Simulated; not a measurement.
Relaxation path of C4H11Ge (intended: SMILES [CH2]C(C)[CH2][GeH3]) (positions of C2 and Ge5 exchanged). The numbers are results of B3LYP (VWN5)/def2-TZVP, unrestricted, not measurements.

Starting geometry, after the exchange (Ge5 now sits at the branch point):
```xyz
16

C     -1.8627    -0.8498    -0.6914
C      2.1671     0.0216     0.3941
C     -0.9184     1.2872     0.1588
C      0.4005    -0.8609     0.2608
Ge    -0.6434    -0.0412    -0.5358
H     -2.6810    -0.7410    -0.0058
H     -1.8525    -1.7118    -1.3309
H     -0.2039     0.1547    -1.5253
H     -1.6366     1.8730    -0.4115
H     -1.3213     1.1175     1.1557
H      0.0041     1.8625     0.2508
H      0.0125    -1.0628     1.2609
H      0.5352    -1.8301    -0.2264
H      2.2555     0.9969     1.5268
H      3.2604    -0.9819     0.5880
H      2.4844     0.7661    -0.8688
```
Charge 0, spin multiplicity 2.

Energy above the end point at the optimiser's evaluations (trial steps that it rejected included):

```
evaluation | kcal/mol
        1 | ############################## 463.55
        3 | ##### 76.07
        4 | # 19.14
        6 |  1.10
        7 |  3.34
        9 |  0.07
       10 |  0.02
       12 |  0.01
       13 |  0.00
       15 |  0.00
       16 |  0.00
       18 |  0.00
```

Distances along the way (Å):

```json
[
 {"evaluation": "1", "C1–C2": "4.26", "C2–C3": "3.34", "C2–H8": "3.05", "Ge5–H14": "3.71"},
 {"evaluation": "4", "C1–C2": "4.50", "C2–C3": "3.54", "C2–H8": "3.29", "Ge5–H14": "3.38"},
 {"evaluation": "7", "C1–C2": "4.52", "C2–C3": "3.66", "C2–H8": "3.36", "Ge5–H14": "3.16"},
 {"evaluation": "11", "C1–C2": "4.59", "C2–C3": "3.70", "C2–H8": "3.37", "Ge5–H14": "3.15"},
 {"evaluation": "14", "C1–C2": "4.60", "C2–C3": "3.72", "C2–H8": "3.38", "Ge5–H14": "3.17"},
 {"evaluation": "18", "C1–C2": "4.60", "C2–C3": "3.73", "C2–H8": "3.37", "Ge5–H14": "3.17"}
]
```

Outcome: it keeps the connectivity set by the exchange and relaxes to an isomer of the intended structure, SMILES [CH2][Ge@@H]([CH3])[CH2]C; minimum (C1). The intended structure (SMILES [CH2]C(C)[CH2][GeH3]) lies 13.6 kcal/mol higher at this level. <S²> = 0.75.
